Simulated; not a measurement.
Te I, configuration [Kr] 4d10 5s2 5p4.

Method: scalar-relativistic Kohn-Sham, r2SCAN, spin-polarised, spherical densities, finite nucleus; open shells are filled with parallel spins first (spin-orbit coupling, left out, can overturn this in heavy ions); meta-GGA in the generalised Kohn-Sham scheme; Fermi nuclear charge, rms radius 4.7423 fm; computed with a radial shooting solver on a logarithmic mesh with Libxc functionals.

Energy parts (hartree):
total: -6795.21333
kinetic: 7119.62186
electron-nucleus: -16437.05200
Hartree: 2698.35285
exchange-correlation: -176.13604

Orbitals (lengths in bohr, moments of r in powers of bohr; <r^-3> diverges for s and p1/2; r(max) is where P^2 peaks; r(90%) holds 90 % of the orbital's charge):
| orbital | occ. | eigenvalue (hartree) | r(90%) | r(max) | <r> | <r^-3> |
|---|---|---|---|---|---|---|
| 1s up | 1 | -1164.383 | 0.0500 | 0.01794 | 0.02782 | - |
| 1s down | 1 | -1164.380 | 0.0500 | 0.01794 | 0.02782 | - |
| 2s up | 1 | -179.1617 | 0.185 | 0.1013 | 0.1198 | - |
| 2s down | 1 | -179.1615 | 0.185 | 0.1013 | 0.1198 | - |
| 2p up | 3 | -160.7194 | 0.171 | 0.08125 | 0.1048 | 5396 |
| 2p down | 3 | -160.7176 | 0.171 | 0.08125 | 0.1048 | 5396 |
| 3s up | 1 | -35.89337 | 0.472 | 0.2922 | 0.3214 | - |
| 3s down | 1 | -35.89186 | 0.472 | 0.2922 | 0.3214 | - |
| 3p up | 3 | -29.85766 | 0.480 | 0.2860 | 0.3198 | 1025 |
| 3p down | 3 | -29.85558 | 0.480 | 0.2860 | 0.3198 | 1025 |
| 3d up | 5 | -20.74712 | 0.466 | 0.2383 | 0.2968 | 140.5 |
| 3d down | 5 | -20.74496 | 0.466 | 0.2383 | 0.2968 | 140.5 |
| 4s up | 1 | -6.19260 | 1.10 | 0.7017 | 0.7658 | - |
| 4s down | 1 | -6.18755 | 1.11 | 0.7019 | 0.7661 | - |
| 4p up | 3 | -4.31336 | 1.20 | 0.7382 | 0.8219 | 192.0 |
| 4p down | 3 | -4.30902 | 1.20 | 0.7386 | 0.8219 | 191.8 |
| 4d up | 5 | -1.56800 | 1.49 | 0.8104 | 0.9737 | 19.42 |
| 4d down | 5 | -1.56068 | 1.48 | 0.8105 | 0.9693 | 19.51 |
| 5s up | 1 | -0.59936 | 3.10 | 1.809 | 2.107 | - |
| 5s down | 1 | -0.53588 | 3.11 | 1.797 | 2.103 | - |
| 5p up | 3 | -0.25124 | 3.95 | 2.170 | 2.628 | 15.84 |
| 5p down | 1 | -0.18954 | 4.11 | 2.166 | 2.695 | 15.43 |

The highest occupied level is 5p down at -5.158 eV. For comparison, the ionisation energy in NIST's Atomic Spectra Database is 9.010 eV (measured). In exact Kohn-Sham theory the highest level is minus the ionisation energy, but local and semilocal functionals leave it too shallow, through self-interaction and a potential that decays too fast; potentials with the right tail come closer. The spin density at the nucleus is -1.033 e/bohr^3 (1s -0.344, 2s 0.152, 3s 0.216, 4s 0.738, 5s -1.795). The electron density at the nucleus is 2.349e+05 e/bohr^3 (large components only). The density falls to 0.001 e/bohr^3 at r = 4.59 bohr. Spin moment in Bohr magnetons: 2.

Timing: the calculation behind this took 0.19 s (wall time) on one thread of Arm Neoverse V2. The host was shared, so the time is rough.
